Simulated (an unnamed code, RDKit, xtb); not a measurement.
Molecule: 1,3-thiazole-4-carbaldehyde, C₄H₃NOS, net charge 0, singlet state. SMILES: O=Cc1cscn1

Atoms: O1, C2, C3, C4, S5, C6, N7, H8, H9, H10. Bonds: O1-C2, C2-C3, C2-H8, C3-C4, C3-N7, C4-S5, C4-H9, S5-C6, C6-N7, C6-H10.

Optimised bond lengths (Å) and angles (degrees) at several levels: GFN-FF with xtb; MMFF94 with RDKit; HF/def2-TZVP with the unnamed code; B3LYP-D3(BJ)/def2-TZVP with the unnamed code; wB97X-V/def2-TZVP with the unnamed code.

```tsv
coordinate	GFN-FF	MMFF94	HF/def2-TZVP	B3LYP-D3(BJ)/def2-TZVP	wB97X-V/def2-TZVP
O1-C2	1.200	1.228	1.182	1.208	1.206
C2-C3	1.458	1.454	1.481	1.473	1.481
C2-H8	1.081	1.103	1.092	1.106	1.107
C3-C4	1.359	1.383	1.345	1.371	1.365
C3-N7	1.382	1.392	1.371	1.375	1.374
C4-S5	1.710	1.714	1.704	1.705	1.698
C4-H9	1.073	1.082	1.068	1.077	1.080
S5-C6	1.739	1.714	1.718	1.738	1.720
O1-C2-C3	124.2	124.0	123.8	124.1	123.5
O1-C2-H8	117.1	121.2	121.9	122.0	122.1
```
